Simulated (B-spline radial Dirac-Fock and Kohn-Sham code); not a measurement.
Run log: U

ΔSCF core binding energies without Breit or QED terms, calculated with a radial finite-basis atomic code. Keys: rel is the Hamiltonian (dirac, or spin-free x2c and nr, where L3 and M5 stand for the whole 2p and 3d shells), method is hf or an exchange,correlation pair (spin-unpolarised, also for the hole states), nuc the nuclear model, radius_factor scales its radius, rmax is the box in bohr, h the logarithmic mesh step, order the B-spline order, points the quadrature points per cell, c_factor scales the speed of light, and damp, ndamp, maxit and tol steer the iteration. The run stops when the commutator error falls below 10·tol·max(1, Z/10), or the numerical noise floor, and the energy has settled to about 1e-8 Ha; the virial ratio is −V/T.

Input (task.json):

```json
{"items": [{"Z": 92, "q": 0, "cfg": [[1, 0, 2], [2, 0, 2], [2, 1, 6], [3, 0, 2], [3, 1, 6], [3, 2, 10], [4, 0, 2], [4, 1, 6], [4, 2, 10], [4, 3, 14], [5, 0, 2], [5, 1, 6], [5, 2, 10], [5, 3, 3], [6, 0, 2], [6, 1, 6], [6, 2, 1], [7, 0, 2]], "A": 238, "rrms": 5.8571, "do": "settings", "holes": ["K", "L3", "M5"],
  "settings": [{"rel": "dirac", "method": "hf", "nuc": "fermi", "radius_factor": 1.0, "rmax": 45.0, "h": 0.3, "order": 4, "points": 10, "c_factor": 1.0, "maxit": 71, "damp": 0.5, "ndamp": 3, "tol": 1e-08}]}]}
```

Command: `python xray2_run.py task.json out`

Ground-state iterations:

```
iter   energy (Ha)        error
   1   -28045.97848959  3.64e+00
   2   -28050.04202805  2.72e-01
   3   -28051.74941029  8.44e-02
   4   -28051.94335055  3.42e-02
   5   -28051.97570737  1.19e-02
   6   -28051.98067294  4.41e-03
   7   -28051.98127514  1.64e-03
   8   -28051.98141620  9.49e-04
   9   -28051.98146838  2.16e-04
  10   -28051.98147002  3.10e-05
  11   -28051.98147011  4.18e-06
  12   -28051.98147012  7.39e-07
```

The ground state converged in 12 iterations, with total energy -28051.98147 Ha, virial ratio 1.81829 and highest orbital energy -4.99 eV. ΔSCF binding energies: K (1s) 116333.9 eV, L3 (2p3/2) 17230.9 eV, M5 (3d5/2) 3565.5 eV.

Question: One setting is unsound. Which, and why?

Answer: order is too low for an accurate radial basis. With the default settings (Dirac Hartree-Fock): The ground state converged in 12 iterations, with total energy -28052.19726 Ha, virial ratio 1.81829 and highest orbital energy -4.99 eV. ΔSCF binding energies: K (1s) 116333.8 eV, L3 (2p3/2) 17230.7 eV, M5 (3d5/2) 3565.2 eV.
